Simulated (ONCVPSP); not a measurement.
**Pseudopotential generation for protactinium: ONCV, LDA (Perdew-Wang 92), scalar-relativistic.**

```
Element                 : protactinium
Generator               : ONCVPSP 4.0.1
Type                    : optimised norm-conserving Vanderbilt (ONCV)
Functional              : LDA (Perdew-Wang 92)
Relativity              : scalar-relativistic
Frozen core             : [Xe] 4f14 5d10 6s2
Valence charge          : 11
Reference configuration : 5f2 6p6 6d1 7s1.5 7p0.5
Partial waves           : 7s: rc 3.45 bohr, ncon 4, nbas 7, qcut 1.8 1/bohr, 1 projector; 6p+7p: rc 3.30 bohr, ncon 4, nbas 8, qcut 4.9 1/bohr, 2 projectors; 6d: rc 4.00 bohr, ncon 4, nbas 9, qcut 4.7 1/bohr, 3 projectors, debl 2.3 Ha; 5f: rc 1.90 bohr, ncon 4, nbas 9, qcut 8.6 1/bohr, 2 projectors, debl 0.8 Ha
Local potential         : polynomial inside 1.30 bohr (lpopt 5, dvloc0 0 Ha)
Core correction         : Teter function, fcfact 5.25, rcfact 1.2
```

All-electron outer shells of the reference configuration (LDA (PZ), scalar-relativistic, ld1.x):

```
shell  level (eV)  outermost node (bohr)  outermost maximum (bohr)
   5d      -93.83                   0.43                      0.82
   6s      -46.60                   0.80                      1.39
   6p      -23.21                   0.91                      1.65
   7s       -4.77                   1.79                      3.50
   5f       -3.17                   0.45                      1.11
   6d       -3.05                   1.10                      2.46
   7p       -1.59                   2.26                      4.96
```

Does the generator finish with these settings?

No. ONCVPSP 4.0.1 stopped with "ERROR pspot: first pseudo wave function has node, program will stop": the optimised pseudo-wave of the first projector has a node, so the radial equation cannot be inverted for a potential. It happened in the s channel.

Cost: the ONCVPSP run behind this lasted 0.56 s of wall time on one thread (processor not recorded).
